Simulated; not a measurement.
Consider the formal exchange of groups at the Si–C bond: `O/C(=C\F)[SiH2]F` + `COCO` → `COC[SiH2]F` + `OC(O)=CF`.

Isolated molecules relaxed with PBE0-D4/def2-TZVP; ΔE leaves out vibrations. CCSD(T)/CBS adds triple-zeta CCSD(T) − MP2 to the extrapolated MP2 energy (def2 sets, frozen cores). This one scheme is used for every species. DFT in def2-TZVPP. One conformer a species, not always the lowest.

**Question.** Is it downhill or uphill in electronic energy at CCSD(T)/CBS, and by how much? (Estimate.)

**Answer.** Computed: Uphill: ΔE = +37.1 kJ/mol.

**Question.** What do these levels give: PBE0-D4, PBE, HF/def2-TZVPP, CCSD/def2-TZVPP, SCS-MP2/def2-QZVPP, HF/CBS(def2)? (Estimate.)

**Answer.** The program gave: PBE0-D4 27.1, PBE 27.4, HF/def2-TZVPP 36.3, CCSD/def2-TZVPP 36.5, SCS-MP2/def2-QZVPP 39.5, HF/CBS(def2) 36.3 kJ/mol.

Largest T1 diagnostic among the species: 0.013.

Wall-clock times of runs on species here: CCSD(T)/def2-TZVPP single point (4 runs), 6.5 s to 3.1 min each. They ran on 2 to 4 threads of various AMD EPYC, Arm Neoverse and Intel Xeon processors, plus one NVIDIA H100 GPU for one of the runs. Shared hosts and GPUs; development build.
